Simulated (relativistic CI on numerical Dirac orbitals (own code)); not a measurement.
Radial Dirac CI calculation of Bk III.

Command:

```sh
python run_levels.py task.json out
```

Input:

```
atom Bk  Z=97  charge=2  electrons=95
nucleus A=247  rms_radius_fm=5.8153
hamiltonian dirac-coulomb  breit=on  qed=on  c_scale=1
orbitals kli  potential=per-configuration
slater_scale 1
correlation none
mixing on
grid step=0.0125 r_max=259.5
scf mixing=0.4 start=green max_iterations=150 tolerance=2e-08 node_fill=0.05
configurations
  [Rn] 5f9
end
```

Output:

```
SCF 1: [Rn] 5f9
 iter      energy (Ha)   residual   last orbital (Ha)
    1    -32129.710025   3.07e+00     -2.83710
    2    -32178.751514   1.10e+00     -1.70100
    3    -32182.177346   4.36e-01     -1.52416
    4    -32182.752348   2.07e-01     -1.57918
    5    -32182.858039   9.11e-02     -1.54036
    6    -32182.867223   2.34e-02     -1.49950
    7    -32182.870997   1.31e-02     -1.50383
    8    -32182.874763   1.27e-03     -1.51040
    9    -32182.874625   5.29e-04     -1.51008
   10    -32182.874520   9.86e-06     -1.50984
   11    -32182.874522   1.29e-06     -1.50984
   12    -32182.874522   4.43e-07     -1.50985
   13    -32182.874522   4.63e-08     -1.50984
   14    -32182.874522   2.18e-09     -1.50984
orbital energies (Ha): 5p3/2 -9.2564  5d3/2 -5.4101  5d5/2 -4.9888  6s -2.7282  6p1/2 -1.9580  6p3/2 -1.5098  5f5/2 -0.8965  5f7/2 -0.8438
configuration averages (Ha): Dirac-Coulomb, Breit, QED
  5f9                         -32182.874522   45.689674   32.525078
levels: no., configuration, term, J, E (cm-1), weight
   1 5f9                    6H*  15/2             0.0  0.79
   2 5f9                    6H*  13/2          6166.9  0.88
   3 5f9                    6F*  11/2          7438.3  0.40
   4 5f9                    6F*  9/2           8141.4  0.39
   5 5f9                    6F*  11/2         10106.5  0.44
   6 5f9                    6H*  9/2          11363.5  0.61
   7 5f9                    6F*  7/2          12693.0  0.35
   8 5f9                    6F*  7/2          13288.5  0.38
   9 5f9                    6F*  3/2          14123.0  0.46
  10 5f9                    6H*  5/2          14388.9  0.65
  11 5f9                    6F*  5/2          15271.2  0.71
  12 5f9                    2K*  15/2         16166.7  0.25
  13 5f9                    6F*  1/2          16320.1  0.66
  14 5f9                    6F*  9/2          20300.4  0.33
lowest total energy -32104.897346 Ha
end: converged
```

Against the reference input this run has: end of the grid at 259.5 bohr. The reference run ends at -32104.897346 Ha with Breit and QED terms. The change (end of the grid at 259.5 bohr) leaves the energy and the levels as they were.

With so few configurations and no correlation, terms lie too far apart (by 10 to 50 % or more near neutrality), their order can be wrong, and levels of other configurations are missing. Terms and fine structure of an open d or f shell near neutrality can be off by tens of per cent either way.
